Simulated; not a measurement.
Vertical ionisation energy (eV) of eight compounds of closed-shell metals: PBE beside PBE0, computed with an electronic-structure code for isolated molecules in the bases named; differences from unrounded values. The eight are the first of their class met in an unordered collection, after screening for sound electronic states; none was chosen by its value. Functionals give these values as differences of separate SCF runs (ΔSCF), EOM-CCSD as a root; each molecule has one DFT geometry for both levels.

| molecule | basis | PBE0 | PBE | difference |
|---|---|---|---|---|
| CH3AlCl2S, SMILES C[S][Al]([Cl])[Cl] | def2-SVPD | 9.75 | 9.56 | -0.19 |
| Zn(F)(Et) (C2H5FZn), SMILES [Zn]([CH2]C)[F] | def2-SVPD | 10.29 | 10.17 | -0.12 |
| Al(Cl)2(Me)(OH2) (CH5AlCl2O), SMILES O.[Al]([CH3])([Cl])[Cl] (of its parts, which are bonded in the computed structure), neutral, multiplicity 1 | def2-SVPD | 10.34 | 9.91 | -0.43 |
| Zn(Br)(OSiH3) (BrH3OSiZn), SMILES [SiH3][O][Zn][Br] | def2-SVPD | 10.28 | 9.74 | -0.54 |
| C3H7AlO, SMILES C=[CH][AlH][O]C | def2-SVPD | 9.77 | 9.30 | -0.47 |
| Mg(OSiH3)2 (H6MgO2Si2), SMILES [SiH3][O][Mg][O][SiH3] | def2-SVPD | 9.77 | 9.10 | -0.67 |
| Ga(F)2(OH)(NH3) (F2GaH4NO), SMILES N.[F][Ga]([OH])[F] (of its parts, which are bonded in the computed structure), neutral, multiplicity 1 | def2-SVPD | 11.33 | 10.83 | -0.50 |
| C₃H₈Mg, SMILES C[CH2][Mg][CH3] | def2-SVPD | 8.08 | 7.87 | -0.21 |

PBE lies below PBE0 in 8 and above it in 0 of the eight; the mean signed difference is -0.39 and the largest -0.67 eV.
